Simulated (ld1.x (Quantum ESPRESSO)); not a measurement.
# Building the TM potential for Rb (PBE, scalar-relativistic).

* Element: Rb (Z = 37)
* Generator: ld1.x (Quantum ESPRESSO) 7.5
* Type: norm-conserving Troullier–Martins (Kleinman–Bylander form)
* Functional: PBE
* Relativity: scalar-relativistic
* Frozen core: [Ar] 3d10
* Valence charge: 9
* Reference configuration: 4s2 4p6 5s1 5p0
* Partial waves: 4s (bound): rc 0.50 bohr; 4p (bound): rc 1.90 bohr; 4f channel at 0.4 Ry: rc 1.50 bohr; 4d channel at 0.4 Ry: rc 2.00 bohr
* Local potential: the d channel
* Core correction: Bessel-smoothed model core, default radius (core density twice the valence density)

Occupied shells without a wave of their own: 5s. They enter only through the test configuration that unscreens the potential, and ld1.x also counts them in the model core charge.

All-electron outer shells of the reference configuration (PBE, scalar-relativistic, ld1.x):

```
shell  level (eV)  outermost node (bohr)  outermost maximum (bohr)
   3p     -224.88                   0.19                      0.44
   3d     -103.96                      –                      0.39
   4s      -31.89                   0.62                      1.25
   4p      -15.96                   0.64                      1.42
   5s       -2.23                   1.79                      4.38
   5p       -0.75                   2.21                      6.21
```

Q: Is a potential produced?

A: No. ld1.x (Quantum ESPRESSO) 7.5 stopped with "run_pseudo: Errors in PS-KS equation": the pseudo-atom solver did not find the valence states with the expected number of nodes, which is the usual sign of a ghost state. The 4s radius of 0.50 bohr lies inside the outermost node of the all-electron wave at 0.62 bohr. Before that it printed "Warning: n=1, l=0 expected 0 nodes, found 1".

Cost: the calculation behind this lasted 2.2 s of wall time on one thread (processor not recorded).
